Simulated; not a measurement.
Relaxation path of [C3H9SiTe]+ (intended: bonds 9 C–H, 3 C–Si, 1 Si–Te) (positions of Si2 and C4 exchanged). Calculation: PBE0/def2-TZVP with def2 ECPs, restricted as run.

```xyz
14

C     -0.3129     1.8023    -0.4254
Si    -1.4480    -1.0797     0.5189
C      1.5702    -0.8232    -0.6259
C      0.0668     0.0323     0.1828
Te     0.9686     0.5121     2.7030
H     -0.6926     1.7697    -1.4431
H     -1.0662     2.2875     0.1913
H      0.5774     2.4281    -0.4265
H      2.4973    -0.2816    -0.4463
H      1.6963    -1.8407    -0.2578
H      1.4266    -0.8796    -1.7031
H     -1.8659    -1.4291    -0.4220
H     -1.1857    -1.9568     1.1073
H     -2.2321    -0.5412     1.0468
```
Charge +1, spin multiplicity 1.

Energy above the end point at the optimiser's evaluations (trial steps that it rejected included):

```csv
evaluation,kcal/mol
1,323.28
2,143.73
4,52.78
5,40.05
6,34.21
8,25.56
9,22.75
10,21.81
11,20.60
13,16.33
14,13.15
15,9.76
17,8.29
18,5.84
19,4.65
21,1.88
22,0.76
23,0.29
25,0.18
26,0.13
27,0.07
29,0.02
30,0.01
31,0.01
32,0.00
34,0.00
35,0.00
36,0.00
38,0.00
39,0.00
```

Distances along the way (Å):

```
evaluation  C1–Si2  Si2–C3  Si2–C4  C4–H12
----------  ------  ------  ------  ------
1             3.24    3.24    1.91    2.50
8             3.21    3.29    2.58    2.46
16            3.59    4.77    3.46    3.29
23            3.59    4.95    3.54    3.68
31            3.58    4.97    3.54    3.83
39            3.57    4.97    3.54    3.84
```

Outcome: it rearranges, SMILES C[C+](C)[Te][SiH3]; minimum (C1).
